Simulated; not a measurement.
Species: C₄H₁₂BrInN₂, SMILES `C[N](C)[In]([Br])[N](C)C` (C–N–In–Br torsion 174°, Br–In–N–C torsion -11°) (charge 0, multiplicity 1).

Task: Give a relaxed geometry from B3LYP-D3(BJ)/def2-SVP.

Result: This is not unique; one that fits is the end point of this relaxation, one of several conformers (outside a Z-matrix the atoms follow the SMILES, hydrogens last).
Z-matrix (Å, degrees):
```
In
N 1 2.0330
C 2 1.4454 1 123.24
H 3 1.1009 2 111.54 1 -16.95
H 3 1.1096 4 107.01 2 121.54
H 3 1.1114 4 107.43 5 114.21
C 2 1.4466 3 113.92 4 178.40
H 7 1.1004 2 111.08 3 179.66
H 7 1.1094 8 107.50 2 -121.52
H 7 1.1110 8 107.65 9 -114.77
N 1 2.0333 2 129.39 3 16.28
C 11 1.4455 1 123.18 2 -16.96
H 12 1.1009 11 111.54 1 17.40
H 12 1.1095 13 107.02 11 -121.52
H 12 1.1115 13 107.43 14 -114.20
C 11 1.4467 12 113.90 13 -178.41
H 16 1.1004 11 111.09 12 -179.62
H 16 1.1094 17 107.51 11 121.49
H 16 1.1111 17 107.65 18 114.78
Br 1 2.5148 2 114.89 3 -174.53
```
